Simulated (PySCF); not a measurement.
# How far are cheaper levels from CCSD(T)/CBS for AtC?

PySCF; the state is a doublet (π ↑). The composite is CCSD(T) extrapolated to the basis-set limit from two correlation-consistent sets, with core-valence (CV) and scalar-relativistic (SR) terms as its label shows; it has no spin–orbit coupling and nothing beyond (T). Here it is CCSD(T)/CBS(TQ)+CV. It gives Re = 2.125 Å, ωe = 597 cm⁻¹ and De = 2.67 eV to At + C.

```json
{"level": "UHF-CCSD", "basis": "def2-SVP", "relativity": "scalar-relativistic core potentials", "Re (Å)": "2.178", "ωe (cm⁻¹)": "549", "De (eV)": "1.89"}
{"level": "UHF-CCSD(T)", "basis": "cc-pVDZ-PP/cc-pVDZ", "relativity": "scalar-relativistic core potentials", "Re (Å)": "2.186", "ωe (cm⁻¹)": "556", "De (eV)": "2.13"}
{"level": "PBE", "basis": "cc-pVDZ-PP/cc-pVDZ", "relativity": "scalar-relativistic core potentials", "Re (Å)": "2.174", "ωe (cm⁻¹)": "567", "De (eV)": "3.14"}
{"level": "PBE", "basis": "aug-cc-pVDZ-PP/aug-cc-pVDZ", "relativity": "scalar-relativistic core potentials", "Re (Å)": "2.161", "ωe (cm⁻¹)": "578", "De (eV)": "3.20"}
{"level": "PBE", "basis": "def2-SVPD", "relativity": "scalar-relativistic core potentials", "Re (Å)": "2.162", "ωe (cm⁻¹)": "575", "De (eV)": "3.19"}
{"level": "TPSS", "basis": "cc-pVDZ-PP/cc-pVDZ", "relativity": "scalar-relativistic core potentials", "Re (Å)": "2.182", "ωe (cm⁻¹)": "558", "De (eV)": "2.93"}
{"level": "r²SCAN", "basis": "def2-SVP", "relativity": "scalar-relativistic core potentials", "Re (Å)": "2.163", "ωe (cm⁻¹)": "576", "De (eV)": "2.68"}
{"level": "r²SCAN", "basis": "def2-SVPD", "relativity": "scalar-relativistic core potentials", "Re (Å)": "2.161", "ωe (cm⁻¹)": "578", "De (eV)": "2.73"}
{"level": "r²SCAN", "basis": "aug-cc-pVDZ-PP/aug-cc-pVDZ", "relativity": "scalar-relativistic core potentials", "Re (Å)": "2.159", "ωe (cm⁻¹)": "581", "De (eV)": "2.76"}
{"level": "r²SCANh", "basis": "def2-SVPD", "relativity": "scalar-relativistic core potentials", "Re (Å)": "2.155", "ωe (cm⁻¹)": "584", "De (eV)": "2.58"}
```

Give the difference of each row from the composite.



| level | basis | ΔRe (pm) | Δωe (%) | ΔDe (eV) |
| --- | --- | --- | --- | --- |
| UHF-CCSD | def2-SVP | +5.3 | -8.0 | -0.78 |
| UHF-CCSD(T) | cc-pVDZ-PP/cc-pVDZ | +6.1 | -6.9 | -0.54 |
| PBE | cc-pVDZ-PP/cc-pVDZ | +4.9 | -5.0 | +0.47 |
| PBE | aug-cc-pVDZ-PP/aug-cc-pVDZ | +3.6 | -3.2 | +0.53 |
| PBE | def2-SVPD | +3.7 | -3.7 | +0.52 |
| TPSS | cc-pVDZ-PP/cc-pVDZ | +5.7 | -6.5 | +0.26 |
| r²SCAN | def2-SVP | +3.8 | -3.5 | +0.01 |
| r²SCAN | def2-SVPD | +3.6 | -3.2 | +0.06 |
| r²SCAN | aug-cc-pVDZ-PP/aug-cc-pVDZ | +3.4 | -2.7 | +0.09 |
| r²SCANh | def2-SVPD | +3.0 | -2.2 | -0.09 |

Which rows come closest in De?

r²SCAN in def2-SVP (+0.01 eV), counted from the composite.

Correlated steps freeze the inner cores (5 to 10 orbitals); shallow outer-core shells are correlated. Correlated levels converge slowly with the basis: in double zeta they bind strong bonds too weakly, by up to about 1 eV, and carry superposition errors of some tenths. These are scalar-relativistic numbers at best; spin–orbit coupling would shift them, the dissociation energy most. The CCSD T1 diagnostic is raised in AtC, a sign that a single reference may not be enough there. The state is the lowest determinant that a PBE0 search found; another state may lie lower at other levels.
